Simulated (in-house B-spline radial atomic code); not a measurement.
The outermost shell (largest non-relativistic mean radius) with and without relativity; Dirac values are averaged over j. Computed with a radial B-spline atomic code at the basis-set limit: non-relativistic Hartree-Fock and Dirac-Hartree-Fock, averages of the configuration (point nuclei without relativity, finite nuclei with it).

| ion | configuration | outermost shell | radius non-relativistic (bohr) | radius Dirac (bohr) | radius change (%) | level non-relativistic (eV) | level Dirac (eV) | spin-orbit splitting (eV) |
| --- | --- | --- | --- | --- | --- | --- | --- | --- |
| At6+ | [Xe] 4f14 5d10 6s1 | 6s | 1.9451 | 1.7608 | -9.4758 | -76.846 | -85.465 | - |
| Rn6+ | [Xe] 4f14 5d10 6s2 | 6s | 1.8854 | 1.7063 | -9.4965 | -79.713 | -88.68 | - |
| Fr6+ | [Xe] 4f14 5d10 6s2 6p1 | ? | ? | ? | ? | ? | ? | ? |
| Ra6+ | [Xe] 4f14 5d10 6s2 6p2 | ? | ? | ? | ? | ? | ? | ? |
| Ac6+ | [Xe] 4f14 5d10 6s2 6p3 | 6p | 1.855 | 1.7856 | -3.7425 | -79.741 | -82.348 | 8.7303 |
| Th6+ | [Xe] 4f14 5d10 6s2 6p4 | 6p | 1.7972 | 1.7293 | -3.7805 | -83.094 | -85.868 | 9.8069 |
| Pa6+ | [Xe] 4f14 5d10 6s2 6p5 | 6p | 1.7435 | 1.6768 | -3.8236 | -86.468 | -89.422 | 10.969 |

Task: Fill in the row of Fr6+.

Result: outermost shell: 6p; radius non-relativistic (bohr): 1.9851; radius Dirac (bohr): 1.9119; radius change (%): -3.6864; level non-relativistic (eV): -73.097; level Dirac (eV): -75.404; spin-orbit splitting (eV): 6.8151.

Task: Fill in the row of Ra6+.

Result: outermost shell: 6p; radius non-relativistic (bohr): 1.9174; radius Dirac (bohr): 1.8463; radius change (%): -3.7108; level non-relativistic (eV): -76.410; level Dirac (eV): -78.861; spin-orbit splitting (eV): 7.7343.

Task: Which member changes most?

Result: Radon (Rn6+): its 6s shell contracts by 9.5 %.

Timing: 14 timed runs behind this took 0.09 to 2.6 s of wall time each (median 0.74 s), on one thread (processor not recorded).
